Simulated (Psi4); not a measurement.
HClOPb (SMILES [OH][Pb][Cl]), singlet, geometry from GFN2-xTB (such geometries of metal compounds can be far from the true shape) (core potentials on Pb).

The Psi4 input:
```
memory 2 GB

molecule {
0 1
  Pb   -0.01142748   -0.16638688    0.36986898
  Cl    0.48415000    1.66406934   -1.22337806
  O    -0.77419631   -1.52971812   -1.07853780
  H    -1.09992640   -2.40770984   -0.90352668
}

set basis def2-sv(p)

energy('scf')
print_variables()
```

Question: What does this run give for the dipole moment, nuclear repulsion energy, number of basis functions, total energy?

Answer: 
```json
{
 "dipole_moment": "5.81 D",
 "nuclear_repulsion_energy": "155.2287 Eh",
 "number_of_basis_functions": "60",
 "total_energy": "-1453.234519 Ry"
}
```
